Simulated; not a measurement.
```yaml
crystal:
  periodic: [false, false, false]
  atoms:
    - {symbol: P, position_ang: [-1.105877, -0.057817, -1.640660]}
    - {symbol: P, position_ang: [0.665979, -1.766253, 0.589833]}
    - {symbol: As, position_ang: [0.475844, 2.045949, 1.185433]}
    - {symbol: As, position_ang: [1.985030, 0.218840, 0.446289]}
    - {symbol: As, position_ang: [0.651681, 1.501597, -1.229862]}
    - {symbol: As, position_ang: [0.425950, -1.883068, -1.781963]}
    - {symbol: As, position_ang: [-1.570170, -0.998097, 0.481550]}
    - {symbol: As, position_ang: [-1.528426, 0.938850, 1.949381]}
basis:
  gaussian: {orbitals: def2-TZVP, initial_orbitals: start.molden}
magnetization: {spin_polarized: true, initial_magnetization: 2}
hamiltonian: {xc: pbe0, dispersion: d4}
scf: {omitted_lower_state_checks: [starts]}
output: {orbitals: {seedname: orbitals}}
```

The file start.molden holds the orbitals of an earlier run on this structure, at another level or in another basis.

```sh
$ dft run in.yaml --threads 4 --pin off --events-out ev --progress --plain --max-ram 6963MiB
```

**Question.** Does this run fit into the memory that it is given?

**Answer.** No. It has 362 basis functions, and the program plans for 8 GiB where 7 GiB are given.

Timing: the PBE0-D4/def2-TZVP single point behind this (8 atoms in its input) lasted 4.5 s of wall time on 4 threads of Arm Neoverse V1. The host was shared, so the time is rough. The program was a development build.
